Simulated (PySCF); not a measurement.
## Spinor energies of Po⁴⁹⁺ (polonium, charge +49)

Start: [Ar] 3d10 4s2 4p5; 4p1/2 filled at m_j = -1/2, +1/2; 4p3/2 filled at m_j = -1/2, +1/2, +3/2. Calculated with PySCF 2.14 in an uncontracted even-tempered set (16 s from 7.1 bohr⁻², ratio 2.8; 14 p from 9.3 bohr⁻², ratio 2.8; 8 d from 16 bohr⁻², ratio 2.8; 4 f from 42 bohr⁻², ratio 3): generalised Hartree-Fock with the X2C-1e Hamiltonian and a Gaussian nucleus; one run each with spin-orbit coupling (SO) switched off, then screened by Boettger's factors.

```tsv
spinor shell	electrons	ε, spin-free (eV)	ε, screened SO (eV)	weight of nominal j (screened SO)	rms radius, screened SO (bohr)
1s1/2	2	-96231.6	-96184.2	1.000	0.0175
2s1/2	2	-19635.5	-19619.3	1.000	0.0706
2p1/2	2	-17153.5	-18940.2	1.000	0.0595
3s1/2	2	-6676.4	-6670.0	1.000	0.178
3p1/2	2	-5952.4	-6371.9	1.000	0.169
3p3/2	4	-5952.4	-5786.7	1.000	0.186
3d3/2	4	-5246.5	-5317.0	1.000	0.161
3d5/2	6	-5246.5	-5193.4	1.000	0.165
4s1/2	2	-3113.2	-3111.0	1.000	0.374
4p1/2	2	-2852.0	-2985.4	1.000	0.365
4p3/2	3	-2852.0	-2798.9	1.000	0.387
```

Problem. Where does 2p3/2 lie, and what is the 2p spin-orbit splitting (screened SO)?

Solution. At -16473.0 eV, 2467.2 eV above 2p1/2.

```csv
quantity,spin-free,screened SO
E (hartree),-20438.61925,-20485.59818
M_J,3/2,3/2
⟨J²⟩,3.751,3.751
⟨L²⟩,2.000,2.122
⟨S²⟩,0.750,0.872
```

Each row is a mean over spinors that exchange with the open shell spreads.

Breit and QED terms are absent; they matter most for the inner s and p1/2 levels.

Densities and radii are taken from the X2C orbitals without a picture-change correction, which distorts them close to the nucleus.

Without spin-orbit coupling the j labels of p, d and f shells carry no meaning; the spin-free column gives the mean over the occupied spinors of each nl shell.

Timing: of two timed runs behind this, the shorter needed 7.7 s of wall time and the longer 7.8 s, on one thread of Arm Neoverse V1. The hosts were shared with other jobs, which can slow a run. Work shared with other runs, such as the integrals, isn't counted.
